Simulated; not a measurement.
Values are calculated unless marked as measured or tabulated.
Ionisation of Db+, [Rn] 5f14 6d2 7s2, to Db2+, [Rn] 5f14 6d2 7s1, under several functionals. Scalar-relativistic Kohn-Sham, spin-polarised, spherical densities, point nucleus; open shells are filled with parallel spins first (spin-orbit coupling, left out, can overturn this in heavy ions); a radial shooting solver on a logarithmic mesh with Libxc functionals. Known Delta-SCF values: PW91 16.184 eV; Wu-Cohen GGA 16.016 eV; AM05 16.018 eV. What does RPBE give, and what is its highest occupied eigenvalue?

Answer. 15.993 eV by Delta-SCF; the 6d eigenvalue is -11.070 eV. NIST: 14 eV (theoretical).

Timing: 16 timed runs behind this took 0.54 to 0.62 s of wall time each (median 0.6 s), on one thread (processor not recorded).
